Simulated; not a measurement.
The nobelium ion No26+, 76 electrons, occupied as [Xe] 4f14 5d8 (the NIST ground configuration).

Calculated with a radial shooting solver on a logarithmic mesh with Libxc functionals: scalar-relativistic Kohn-Sham, r2SCAN, spin-polarised, spherical densities, finite nucleus; open shells are filled with parallel spins first (spin-orbit coupling, left out, can overturn this in heavy ions); meta-GGA in the generalised Kohn-Sham scheme; Fermi nuclear charge, rms radius 5.9 fm (estimated from 0.836 A^(1/3) + 0.57 fm).

Energy parts (Ry):
part                        energy
total                  -72580.7021
kinetic                 89821.2568
electron-nucleus      -183906.5090
Hartree                 22590.8109
exchange-correlation    -1086.2608

Orbitals (lengths in bohr, moments of r in powers of bohr):
\begin{tabular}{lrrr}
orbital & occ. & eigenvalue (Ry) & <r> \\ \hline
1s up & 1 & -11082.74 & 0.01161 \\
1s down & 1 & -11082.74 & 0.01161 \\
2s up & 1 & -2203.309 & 0.04869 \\
2s down & 1 & -2203.233 & 0.04869 \\
2p up & 3 & -1764.061 & 0.04692 \\
2p down & 3 & -1763.994 & 0.04691 \\
3s up & 1 & -612.6523 & 0.1260 \\
3s down & 1 & -612.6354 & 0.1260 \\
3p up & 3 & -493.1392 & 0.1327 \\
3p down & 3 & -493.1178 & 0.1327 \\
3d up & 5 & -405.5521 & 0.1216 \\
3d down & 5 & -405.5019 & 0.1216 \\
4s up & 1 & -201.6079 & 0.2693 \\
4s down & 1 & -201.5528 & 0.2694 \\
4p up & 3 & -162.4623 & 0.2942 \\
4p down & 3 & -162.4233 & 0.2943 \\
4d up & 5 & -128.8048 & 0.3033 \\
4d down & 5 & -128.7518 & 0.3033 \\
4f up & 7 & -95.45810 & 0.2908 \\
4f down & 7 & -95.39663 & 0.2907 \\
5s up & 1 & -82.50647 & 0.5309 \\
5s down & 1 & -82.25158 & 0.5302 \\
5p up & 3 & -69.11305 & 0.5891 \\
5p down & 3 & -68.81349 & 0.5887 \\
5d up & 5 & -56.34247 & 0.6427 \\
5d down & 3 & -56.03382 & 0.6428 \\
\end{tabular}

The highest occupied level is 5d down at -762.38 eV. The spin density at the nucleus is -100.8 e/bohr^3 (1s -2.2, 2s -47.8, 3s 19.8, 4s 70.1, 5s -140.7). Summed over all electrons, <r^2> = 10.19 bohr^2, which gives a Langevin (diamagnetic) susceptibility term of -8.07 x 10^-6 cm^3/mol. The density falls to 0.001 e/bohr^3 at r = 1.53 bohr. For comparison, the ionisation energy in NIST's Atomic Spectra Database is 768 eV (theoretical). In exact Kohn-Sham theory the highest level is minus the ionisation energy, but local and semilocal functionals leave it too shallow, through self-interaction and a potential that decays too fast; potentials with the right tail come closer.

Time and hardware: the calculation behind this took 0.35 s of wall time on one thread (processor not recorded).
